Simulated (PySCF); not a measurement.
Magnetic shielding above rings: a mixed set.

Probes without a nucleus sit at each ring's centroid and 1 Å off its mean plane on both sides; NICS is minus the shielding there, NICSzz its component along the normal. Level: GIAO PBE0/pcSseg-1 (PySCF, non-relativistic, gas phase) on the GFN2-xTB geometries, one conformer each. Atom numbers follow the mapped SMILES.

Question: Order these rings by mean NICS(1)zz, lowest (most negative) first (ppm).
A. ring N5–C6–C7–C8–C9 in `[SiH3:1][O:2]/[CH:3]=[CH:4]/[N:5]1[CH2:6][CH2:7][CH2:8][CH2:9]1`
B. ring C5–C6–C7–P8–C9 in `[CH3:1][C:2]([CH3:3])([CH3:4])[c:5]1[cH:6][cH:7][p-:8][cH:9]1` (charge -1)
C. ring C3–C4–C5–C6–C7–C8 in `[CH2:1]=[CH:2][c:3]1[cH:4][cH:5][cH:6][cH:7][cH:8]1`
D. ring C3–N4–N5–C6–O10 in `[CH3:1][CH2:2][c:3]1[n:4][n:5][c:6]([CH:7]2[CH2:8][CH2:9]2)[o:10]1`
E. ring C5–C6–C7–C8–C9 in `[CH:1]#[C:2][P@@H+:3]([CH3:4])[C:5]1=[CH:6][CH2:7][CH2:8][CH2:9]1` (charge +1)

Answer: B (-29.5), C (-27.1), D (-23.9), A (-3.6), E (-2.0).

| SMILES | ring | NICS(0) | NICS(1) | NICS(1)zz | HOMA | rms pucker (Å) | ring atoms with four or more neighbours |
| --- | --- | --- | --- | --- | --- | --- | --- |
| CC(C)(C)c1cc[p-]c1 | 5-membered ring with P; formal bonds all aromatic | -12.6 | -11.3 | -29.5 | 0.87 | 0.00 | 0 |
| C=Cc1ccccc1 | 6-membered carbocycle; formal bonds all aromatic | -7.8 | -10.8 | -27.1 | 0.99 | 0.00 | 0 |
| CCc1nnc(C2CC2)o1 | 5-membered ring with 2 N and O; formal bonds all aromatic | -8.8 | -9.8 | -23.9 | 0.34 | 0.00 | 0 |
| [SiH3]O/C=C/N1CCCC1 | 5-membered ring with N; formal bonds all single | -7.3 | -3.5 | -3.6 | – | 0.17 | 4 |
| C#C[P@@H+](C)C1=CCCC1 | 5-membered carbocycle; formal bonds 1 double, 4 single | -1.8 | -2.8 | -2.0 | – | 0.09 | 3 |

NICS(0) gives another order. The isotropic NICS(1) gives the same order. HOMA uses Krygowski's 1993 parameters; it is left out where a ring has a four-coordinate atom, a triple bond, no multiple bond or a kind of bond without parameters. NICS(1) and NICS(1)zz are means over the two faces.

Cost: 5 timed runs behind this (PBE0/pcSseg-1 NMR shielding; inputs of 16 to 22 atoms) took 24 s to 2 min of wall time each (median 71 s), on one thread of Arm Neoverse N1 or Arm Neoverse V1 (where recorded). Some hosts were shared with other jobs, which can slow a run.
